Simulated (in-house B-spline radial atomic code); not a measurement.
Atomic self-consistent-field run: Cf⁴⁺ (an excited or competing configuration). Computed with a B-spline radial code for spherical atoms: Dirac-Hartree-Fock, average of the jj configuration, Fermi nucleus of rms radius 5.84348 fm.

In the input, a minus or plus after the letter marks the j = l - 1/2 or j = l + 1/2 subshell.

Command:
```bash
python run_scf.py task.json out
```
Settings (nuclear radius in fm, mass in u):
```
Z                98
configuration    1s2 2s2 2p6 3s2 3p6 3d10 4s2 4p6 4d10 4f14 5s2 5p6 5d10 5f-3 5f+4 6s2 6p6 10s1
hamiltonian      dirac
method           hf
spin_polarised   False
nucleus          fermi
rms_radius       5.84348
atomic_mass      251.07959
speed_of_light   137.035999084
```

Output (hartree, bohr):
```
 radial grid: 80 intervals, B-splines of order 8, outer radius 60 bohr

 iter        energy (Eh)    residual
    1      -33029.232007    2.27e+00
    2      -33048.626192    5.75e-01
    3      -33054.377886    1.72e-01
    4      -33054.877032    6.33e-02
    5      -33054.934508    1.80e-02
    6      -33054.941719    5.45e-03
    7      -33054.942461    7.85e-04
    8      -33054.942479    2.17e-04
    9      -33054.942480    9.18e-06
   10      -33054.942480    1.07e-06
   11      -33054.942480    2.37e-08

 total energy                    -33054.94248
 kinetic                           41928.7932
 electron-nucleus                 -86470.4906
 electron-electron                 11486.7549

 first-order corrections (not in the total)
   Gaunt                            53.0666
   retardation                      -5.5515
   frequency dependence             -1.3682
   self-energy                      44.8660
   Uehling                         -12.3896
   Wichmann-Kroll                    0.7057
   recoil                            0.0397

 orbital      occ     eigenvalue          <r>       <r^2>       <1/r>     <1/r^3>       r_max    small
 1s1/2      2.000     -4999.3282    0.0124004 0.000218054     137.731           -    0.007214  1.48e-01
 2s1/2      2.000      -966.1559    0.0511471  0.00317506     35.3546           -     0.04396  3.53e-02
 2p1/2      2.000      -932.9215    0.0410655  0.00215831     35.3187           -     0.03081  3.55e-02
 2p3/2      4.000      -739.2125    0.0521114  0.00331327     24.5171     44469.9     0.04051  2.92e-02
 3s1/2      2.000      -253.8702     0.133495   0.0205709      12.771           -      0.1245  1.22e-02
 3p1/2      2.000      -238.6957     0.125021   0.0183791     12.6749           -      0.1148  1.22e-02
 3p3/2      4.000      -192.9081     0.144723   0.0243914     9.81925     11377.7      0.1339  1.04e-02
 3d3/2      4.000      -169.3796     0.124511   0.0182041     9.70172     2027.61      0.1026  1.02e-02
 3d5/2      6.000      -160.5114     0.130223   0.0197859     9.16456     1502.94      0.1075  9.78e-03
 4s1/2      2.000       -70.5309       0.2885   0.0940884     5.46771           -      0.2763  4.53e-03
 4p1/2      2.000       -63.5049     0.285925   0.0931747     5.35815           -      0.2718  4.43e-03
 4p3/2      4.000       -51.0430     0.322714    0.118352     4.40785     3127.63      0.3073  3.77e-03
 4d3/2      4.000       -39.9501     0.317279     0.11596     4.22625     531.585      0.2945  3.54e-03
 4d5/2      6.000       -37.7003     0.328109    0.123774      4.0377     383.131      0.3046  3.38e-03
 4f5/2      6.000       -23.0751     0.312548    0.113598     3.78058     97.4646      0.2559  3.01e-03
 4f7/2      8.000       -22.4667     0.317744    0.117247     3.71012     90.5146      0.2603  2.94e-03
 5s1/2      2.000       -18.4811     0.592872    0.392687     2.44495           -      0.5662  1.51e-03
 5p1/2      2.000       -15.5321     0.612214    0.420632     2.33533           -      0.5789  1.41e-03
 5p3/2      4.000       -12.3756     0.687866    0.530611     1.98544     767.363      0.6488  1.17e-03
 5d3/2      4.000        -7.9323     0.754923    0.646225     1.76846     111.369      0.6897  9.66e-04
 5d5/2      6.000        -7.4460     0.781171    0.691605     1.69526     78.8119      0.7125  9.09e-04
 5f5/2      3.000        -2.6692      1.02534      1.2347     1.26632      12.133      0.8406  5.39e-04
 5f7/2      4.000        -2.5964      1.04732     1.28884     1.23766     11.0381      0.8559  5.19e-04
 6s1/2      2.000        -4.5960      1.27107     1.79956     1.05843           -       1.179  3.95e-04
 6p1/2      2.000        -3.5686      1.37449     2.11044    0.970173           -       1.261  3.42e-04
 6p3/2      4.000        -2.9375      1.56624     2.73458    0.825764     139.979       1.433  2.63e-04
 10s1/2     1.000        -0.3392      11.1255     137.492    0.121448           -        12.1  1.41e-05
```

Time taken, with all properties: 2.1 s on 1 thread of Arm Neoverse V1, with other jobs on the host.

For the Dirac Hamiltonian the kinetic term is c α·p + (β - 1)c².
